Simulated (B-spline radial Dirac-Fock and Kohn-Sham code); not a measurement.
**Conversion-electron coefficients: Pu, 1000 keV**

Z = 94 (plutonium), transition energy 1000 keV. These are calculated numbers from a radial finite-basis atomic code; the model is a Dirac-Hartree-Slater potential of the neutral atom with a Latter tail (no hole, which puts coefficients of high multipoles low close above an edge), finite nucleus with surface currents. Subshells that would emit electrons below 1 keV are left out.

The run's input, task.json:

```json
{"items": [{
  "Z": 94,
  "q": 0,
  "cfg": [[1, 0, 2], [2, 0, 2], [2, 1, 6], [3, 0, 2], [3, 1, 6], [3, 2, 10], [4, 0, 2], [4, 1, 6], [4, 2, 10], [4, 3, 14], [5, 0, 2], [5, 1, 6], [5, 2, 10], [5, 3, 6], [6, 0, 2], [6, 1, 6], [7, 0, 2]],
  "A": 244,
  "rrms": 5.8948,
  "do": "conversion",
  "gamma": [1000],
  "edges": {"K": 121791.0, "L1": 23104.0, "L2": 22266.0, "L3": 18057.0, "M1": 5933.0, "M2": 5547.0, "M3": 4563.0, "M4": 3970.0, "M5": 3775.0, "N1": 1559.0, "N2": 1380.0, "N3": 1123.0, "N4": 846.0, "N5": 798.0, "N6": 436.0, "N7": 424.0, "O1": 350.0, "O2": 283.0, "O3": 213.0, "O4": 113.0, "O5": 102.0}
}]}
```

Command: `python xray2_run.py task.json out`

```csv
subshell,electron energy (keV),E1,E2,E4,M2,M3
K,878.21,0.00331,0.00922,0.0393,0.0816,0.139
L1,976.90,0.000485,0.00157,0.00986,0.0158,0.0308
L2,977.73,6.18e-05,0.000713,0.0118,0.00255,0.00657
L3,981.94,2.70e-05,0.000122,0.00107,0.000214,0.00156
M1,994.07,0.000113,0.000376,0.00253,0.00385,0.00769
M2,994.45,1.63e-05,0.000193,0.00330,0.000697,0.00182
M3,995.44,7.55e-06,3.48e-05,0.000313,6.25e-05,0.000467
M4,996.03,7.22e-08,4.07e-07,1.20e-05,9.36e-07,8.17e-06
M5,996.23,1.12e-07,2.46e-07,3.25e-06,1.89e-07,7.36e-07
N1,998.44,3.11e-05,0.000104,0.000712,0.00107,0.00215
N2,998.62,4.49e-06,5.34e-05,0.000918,0.000193,0.000507
N3,998.88,2.08e-06,9.65e-06,8.74e-05,1.74e-05,0.000131
N4,999.15,2.27e-08,1.29e-07,3.82e-06,2.97e-07,2.61e-06
N5,999.20,3.49e-08,7.69e-08,1.03e-06,5.92e-08,2.33e-07
N6,999.56,3.82e-11,1.05e-10,1.39e-09,8.99e-11,5.10e-10
N7,999.58,9.54e-11,1.86e-10,9.84e-10,1.41e-10,2.76e-10
total,,0.00407,0.0124,0.0705,0.106,0.192
```

Q: For a pure E2 transition, what fraction of decays emits a photon?

A: 1/(1 + α) = 0.988 with the total α = 0.0124; the total includes the outer subshells that are not listed.
